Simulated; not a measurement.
Consider the hydrogenolysis of the Al–Si bond: `C[SiH2][AlH][S][AlH2]` + H₂ → `[AlH2][S][AlH2]` + `C[SiH3]`.

Calculated with an electronic-structure code (gas phase, PBE0-D4/def2-TZVP geometries, no zero-point term in ΔE). CCSD(T)/CBS is the MP2 limit (def2-TZVPP, def2-QZVPP) plus CCSD(T) − MP2 in def2-TZVPP, frozen cores. This one scheme is used for every species. Functionals use def2-TZVPP. HSE06 is defined as in plane-wave codes. Each species was taken in one conformer, which may not be the lowest.

Q: Is it downhill or uphill in electronic energy at CCSD(T)/CBS, and by how much? (Estimate.)

A: the program gave: Downhill: ΔE = -14.8 kJ/mol.

Q: What do these levels give: LDA (SPW92), revPBE-D4, HSE06-D4, BHLYP-D4, ωB97M-V, r2SCAN, PBE0, r2SCANh, BHLYP, MP2/def2-SVP, HF/def2-QZVPP, MP2/def2-QZVPP? (Estimate.)

A: The calculation gave: LDA (SPW92) -3.3, revPBE-D4 1.2, HSE06-D4 -5.9, BHLYP-D4 -23.4, ωB97M-V -22.2, r2SCAN -13.3, PBE0 -14.4, r2SCANh -15.1, BHLYP -37.8, MP2/def2-SVP -27.3, HF/def2-QZVPP -55.3, MP2/def2-QZVPP -16.5 kJ/mol.

Largest T1 diagnostic among the species: 0.012.

Leaving LDA and LC-ωPBE aside and taking each functional with its dispersion term where it has one, the values, not all of them listed here, spread over 28.0 kJ/mol, from B97M-V to revPBE-D4. LDA lies +5.1 kJ/mol from PBE without D4. In def2-TZVPP, CCSD(T) changes the Hartree–Fock value by +37.3 kJ/mol (the triples alone add +6.9 kJ/mol) and MP2 changes it by +36.9 kJ/mol.

Wall-clock times of runs on species here (2 to 13 atoms): CCSD(T)/def2-QZVPP single point, 0.15 s on 2 threads; BHLYP-D4/def2-TZVPP single point (4 runs), 0.1 to 6 s each on 2 to 4 threads; wB97M-V/def2-TZVPP single point (4 runs), 0.15 to 20 s each on 2 to 4 threads; PBE0-D4/def2-TZVP vibrational analysis (4 runs), 0.15 s to 4.6 min each on 2 to 4 threads. They ran on Arm Neoverse V1 or Arm Neoverse V2 (where recorded). Some hosts were shared, and the program was a development build.
